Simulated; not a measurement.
All-electron atom: Th VI in [Hg] 6p5 (the NIST ground configuration).

All-electron calculation, scalar-relativistic Kohn-Sham, PBE, spin-unpolarised, spherical densities, point nucleus. Program: a radial shooting solver on a logarithmic mesh with Libxc functionals.

Energy parts (hartree):
| part | energy |
|---|---|
| total | -26442.9813 |
| kinetic | 30861.5338 |
| electron-nucleus | -66574.3310 |
| Hartree | 9721.7605 |
| exchange-correlation | -451.9447 |

Orbitals (lengths in bohr, moments of r in powers of bohr; <r^-3> diverges for s and p1/2; r(max) is where P^2 peaks):
| orbital | occ. | eigenvalue (hartree) | <r^-3> | r(max) | <1/r> |
|---|---|---|---|---|---|
| 1s | 2 | -4046.550 | - | 0.008437 | 118.3 |
| 2s | 2 | -751.8017 | - | 0.04991 | 27.85 |
| 2p | 6 | -629.0860 | 43320 | 0.04243 | 23.48 |
| 3s | 2 | -189.7497 | - | 0.1411 | 10.28 |
| 3p | 6 | -155.5050 | 10420 | 0.1434 | 9.044 |
| 3d | 10 | -124.8823 | 1179 | 0.1171 | 8.413 |
| 4s | 2 | -49.02829 | - | 0.3148 | 4.475 |
| 4p | 6 | -37.83706 | 2705 | 0.3355 | 3.953 |
| 4d | 10 | -26.26049 | 277.6 | 0.3390 | 3.570 |
| 4f | 14 | -13.86681 | 61.18 | 0.2962 | 3.221 |
| 5s | 2 | -12.15748 | - | 0.6594 | 1.997 |
| 5p | 6 | -8.74620 | 620.2 | 0.7323 | 1.726 |
| 5d | 10 | -5.07428 | 51.35 | 0.8330 | 1.425 |
| 5f | 0 | -1.80201 | 5.302 | 1.118 | 0.9262 |
| 6s | 2 | -3.35497 | - | 1.398 | 0.8788 |
| 6p | 5 | -2.46620 | 119.2 | 1.636 | 0.7317 |
| 7s | 0 | -1.39462 | - | 2.888 | 0.4354 |

The highest occupied level is 6p at -67.109 eV. The density falls to 0.001 e/bohr^3 at r = 3.36 bohr.

Timing: the run behind this took 0.19 s of wall time on one thread (processor not recorded).
